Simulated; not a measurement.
The numbers below are computed, except where a source is named.
Coulomb parameter of the 5f shell of neutral protactinium in the model configuration [Rn] 5f1.5 6d1.5 7s2, as a second difference U = [E(n + 0.25) + E(n - 0.25) - 2 E(n)] / (0.25)^2 with all orbitals relaxed. "Bare": the charge of the atom changes with n. "Screened": the 6d shell takes up the change at fixed total charge, which measures U(5f,5f) + U(6d,6d) - 2 U(5f,6d). Code: a radial shooting solver on a logarithmic mesh with Libxc functionals. Model: scalar-relativistic Kohn-Sham, r2SCAN, spin-unpolarised, spherical densities, finite nucleus; meta-GGA in the generalised Kohn-Sham scheme; Fermi nuclear charge, rms radius 5.6995 fm.

\begin{tabular}{lrr}
case & configuration & E - E(n) (eV) \\ \hline
start & [Rn] 5f1.5 6d1.5 7s2 & 0.000 \\
bare +0.25 & [Rn] 5f1.75 6d1.5 7s2 & -0.584 \\
bare -0.25 & [Rn] 5f1.25 6d1.5 7s2 & 1.162 \\
screened +0.25 & [Rn] 5f1.75 6d1.25 7s2 & -0.136 \\
screened -0.25 & [Rn] 5f1.25 6d1.75 7s2 & 0.261 \\
\end{tabular}

U(bare) = 9.244 eV, U(screened by 6d) = 1.999 eV, against the Slater integral F0(5f,5f) = 16.264 eV with frozen orbitals. The step up makes a negative ion, whose loosely bound charge lowers the bare value.

Cost: 5 timed runs behind this took 0.15 to 0.17 s of wall time each (median 0.16 s), on one thread (processor not recorded).
